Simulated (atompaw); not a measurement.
Which change was made? (At, PAW (atompaw))

atompaw 4.2.0.5 input, output lines left out:

```
At 85
LDA-PW scalarrelativistic loggrid 2001 logderivrange -5 5 251
6 6 5 4 0 0
6 1 5
0 0 0
c
c
c
c
c
v
c
c
c
c
v
c
c
v
c
2
2.30 1.90 1.65 1.85
y
2.65
n
y
0.45
n
y
2.25
n
custom polynom vanderbiltortho sinc
bessel
2.30
2.30
2.30
2.30
2.30
2.30
```

Cutoffs, loose and tight: the cutoffs (Ry, on a coarse ladder) from which the occupation-weighted sum of valence levels, in a spherical-Bessel basis at the reference potential, stays within 10 and 1 mRy of its value at 400 Ry. They see the waves, projectors and local potential, not the compensation charge or the core.

The base gives: outcome: generated; cutoff, loose: 30 Ry; cutoff, tight: 50 Ry; bound ghosts: none.

(1) After one change the result is: outcome: generated; cutoff, loose: 50 Ry; cutoff, tight: 80 Ry; bound ghosts: none. Which change was it?
A. wave 5d (bound): rc 2.30 bohr becomes 5d (bound): rc 2.02 bohr
B. wave 5d (bound): rc 2.30 bohr becomes 5d (bound): rc 1.42 bohr
C. wave 5d (bound): rc 2.30 bohr becomes 5d (bound): rc 1.84 bohr

## Answers

(1) C. The others give: wave 5d (bound): rc 2.30 bohr becomes 5d (bound): rc 1.42 bohr → outcome: generated; cutoff, loose: 80 Ry; cutoff, tight: 140 Ry; bound ghosts: none | wave 5d (bound): rc 2.30 bohr becomes 5d (bound): rc 2.02 bohr → outcome: generated; cutoff, loose: 40 Ry; cutoff, tight: 70 Ry; bound ghosts: none.

Time and hardware: 4 timed runs behind this took 6 to 6.6 s of wall time each, on one thread (processor not recorded).
